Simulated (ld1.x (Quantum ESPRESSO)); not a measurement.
**Scattering properties, TM potential for dysprosium**

* Element: dysprosium
* Generator: ld1.x (Quantum ESPRESSO) 7.5
* Type: norm-conserving Troullier–Martins (Kleinman–Bylander form)
* Functional: Wu–Cohen
* Relativity: scalar-relativistic
* Frozen core: [Kr] 4d10 4f9
* Valence charge: 11
* Reference configuration: 5s2 5p6 5d1 6s2 6p0
* Partial waves: 5s (bound): rc 1.75 bohr; 5p (bound): rc 2.00 bohr; 5d (bound): rc 2.70 bohr
* Local potential: the d channel
* Core correction: none

Occupied shells without a wave of their own: 6s. They enter only through the test configuration that unscreens the potential.

The phase is arctan(r·u′/u) with u = r·R(r), unwrapped; energies in Ry, scanned from -6 to 5 Ry. A pole is an energy at which the radial function vanishes at the test radius. The pseudo phase is shifted by a multiple of π to meet the all-electron one at the reference energy, and phase errors are pseudo minus all-electron; the curves can meet again beyond the range given. Levels narrower than the energy grid can be missing from the lists of poles.

```tsv
channel	radius (bohr)	reference energy (Ry)	poles, all-electron	poles, pseudo	unbroken range about the reference energy with phases within 0.05 rad	phase error 1 Ry above the reference energy (rad)
s	2.94	-3.88	-3.85, 2.20	-3.85, 2.83	below -0.8	+0.002
p	2.94	-2.10	-1.98, 3.54	-1.98, 2.55	below -0.1	-0.005
d	2.94	-0.17	0.52	0.52	the whole range	+0.000
```

Note: ghost state, extra bound levels that the all-electron valence spectrum of the same l lacks: s at -1725.0 eV. A true bound ghost makes a file unfit for plane-wave use. The potential misses its own reference levels by up to 0.4 eV.

Phases in the s channel:

| E (Ry) | all-electron | pseudo |
| --- | --- | --- |
| -6.00 | 1.417 | 1.418 |
| -5.48 | 1.408 | 1.408 |
| -4.96 | 1.395 | 1.395 |
| -4.44 | 1.372 | 1.372 |
| -3.92 | 0.307 | 0.310 |
| -3.40 | -1.754 | -1.753 |
| -2.88 | -1.789 | -1.788 |
| -2.36 | -1.826 | -1.823 |
| -1.84 | -1.877 | -1.871 |
| -1.32 | -1.964 | -1.948 |
| -0.80 | -2.149 | -2.101 |
| -0.28 | -2.733 | -2.513 |
| 0.24 | -3.954 | -3.615 |
| 0.76 | -4.422 | -4.286 |
| 1.28 | -4.584 | -4.507 |
| 1.80 | -4.668 | -4.609 |
| 2.32 | -4.724 | -4.670 |
| 2.84 | -4.769 | -4.713 |
| 3.36 | -4.814 | -4.749 |
| 3.88 | -4.866 | -4.781 |
| 4.40 | -4.941 | -4.815 |
| 4.92 | -5.081 | -4.854 |

The calculation behind this needed 2.6 s (wall time) on one thread (processor not recorded).
